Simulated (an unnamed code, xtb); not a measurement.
# Relative energy of two isomers of C3H9NSSi2

Structure a is `C[SiH2]S[Si@H](C)C#N`, a singlet and structure b is `CS[Si@](C)([SiH3])C#N`, a singlet. Both are isolated molecules in the gas phase, relaxed with B3LYP/def2-SVP; each stands in its lowest conformer found.

Runs give these differences E(b) − E(a): GFN2-xTB +27.0 kcal/mol; HF/STO-3G +17.1 kcal/mol (at GFN2-xTB geometries); r2SCAN-D4/def2-SVP +27.6 kcal/mol (at GFN2-xTB geometries).

Problem. Estimate E(b) − E(a) at the level CCSD(T)/def2-SVP + ΔMP2/def2-TZVPP.

Solution. Calculated at CCSD(T)/def2-SVP + ΔMP2/def2-TZVPP: E(b) − E(a) = +28.4 kcal/mol, so structure a lies lower.

Level by level:

```json
{"level": "GFN2-xTB", "geometry": "GFN2-xTB", "E(b) − E(a) (kcal/mol)": "+27.0", "departure from the last row (kcal/mol)": "−1.4", "job, with rough time for the two": "optimisation"}
{"level": "HF/STO-3G", "geometry": "GFN2-xTB", "E(b) − E(a) (kcal/mol)": "+17.1", "departure from the last row (kcal/mol)": "−11.3", "job, with rough time for the two": "single point, 0.4 s"}
{"level": "r2SCAN-D4/def2-SVP", "geometry": "GFN2-xTB", "E(b) − E(a) (kcal/mol)": "+27.6", "departure from the last row (kcal/mol)": "−0.8", "job, with rough time for the two": "single point, 4.1 s"}
{"level": "B3LYP/def2-SVP", "geometry": "B3LYP/def2-SVP", "E(b) − E(a) (kcal/mol)": "+26.5", "departure from the last row (kcal/mol)": "−1.9", "job, with rough time for the two": "optimisation, 62 s"}
{"level": "HF/def2-SVP", "geometry": "B3LYP/def2-SVP", "E(b) − E(a) (kcal/mol)": "+30.5", "departure from the last row (kcal/mol)": "+2.1", "job, with rough time for the two": "part of the CCSD(T) run"}
{"level": "MP2/def2-SVP", "geometry": "B3LYP/def2-SVP", "E(b) − E(a) (kcal/mol)": "+29.0", "departure from the last row (kcal/mol)": "+0.6", "job, with rough time for the two": "part of the CCSD(T) run"}
{"level": "CCSD(T)/def2-SVP", "geometry": "B3LYP/def2-SVP", "E(b) − E(a) (kcal/mol)": "+26.8", "departure from the last row (kcal/mol)": "−1.6", "job, with rough time for the two": "single point"}
{"level": "CCSD(T)/def2-SVP + ΔMP2/def2-TZVPP", "geometry": "B3LYP/def2-SVP", "E(b) − E(a) (kcal/mol)": "+28.4", "departure from the last row (kcal/mol)": "", "job, with rough time for the two": "single point, 76 s"}
```

As drawn, b has 1 C–S, 1 Si–Si in place of 1 C–Si, 1 S–Si.

None of the levels shown reverses the order. The largest departure from CCSD(T)/def2-SVP + ΔMP2/def2-TZVPP is that of HF/STO-3G, 11.3 kcal/mol. A small imaginary or near-zero mode remains, so no thermal terms are given. The last row adds to CCSD(T) the change of the MP2 difference between the two basis sets, here +1.6 kcal/mol.

The correlated steps freeze 19 core orbitals. Programs: unnamed code, xtb 6.7.1; the last row on 4 threads of Arm Neoverse V2 on a shared host.
